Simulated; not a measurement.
Species: Po16+. Configuration: [Xe] 4f14.

Calculated with a radial shooting solver on a logarithmic mesh with Libxc functionals: scalar-relativistic Kohn-Sham, SCAN, spin-polarised, spherical densities, finite nucleus; meta-GGA in the generalised Kohn-Sham scheme; Fermi nuclear charge, rms radius 5.5628 fm.

Energy parts (hartree):
| part | energy |
|---|---|
| total | -22106.2067 |
| kinetic | 25158.3868 |
| electron-nucleus | -54486.0369 |
| Hartree | 7613.4771 |
| exchange-correlation | -392.0336 |

Orbitals (lengths in bohr, moments of r in powers of bohr; r(max) is where P^2 peaks):
orbital  occ.  eigenvalue (hartree)    r(max)       <r^4>      <r^2>
1s          2             -3441.683  0.009479   3.139e-07  0.0003356
2s          2             -632.3853   0.05521  0.00004474   0.005070
2p          6             -541.2414   0.04622  0.00003777   0.004357
3s          2             -163.0633    0.1556    0.001592    0.03250
3p          6             -136.9760    0.1563    0.001800    0.03389
3d         10             -111.1167    0.1276    0.001385    0.02813
4s          2             -47.21149    0.3492     0.03379     0.1535
4p          6             -38.60383    0.3688     0.04526     0.1758
4d         10             -28.84855    0.3737     0.05893     0.1948
4f         14             -18.17180    0.3329     0.07926     0.2084
5s          2             -17.49523    0.7366      0.6035     0.6623
5p          6             -14.78446    0.8075      0.8735     0.7948

The highest occupied level is 5p at -402.31 eV. For comparison, the ionisation energy in NIST's Atomic Spectra Database is 416 eV (theoretical). In exact Kohn-Sham theory the highest level is minus the ionisation energy; the functional's error, spin-orbit coupling or QED terms that a run lacks, the filling of open shells and the uncertainty of a tabulated value can all part the two. The density falls to 0.001 e/bohr^3 at r = 1.88 bohr. The electron density at the nucleus is 3.487e+06 e/bohr^3 (large components only).

Beside tabulated values, note that scalar-relativistic runs lack spin-orbit coupling.

Empty levels of this run are not shown, since the potential may be unsettled where no density lies.

The calculation behind this needed 0.27 s on one thread (processor not recorded).
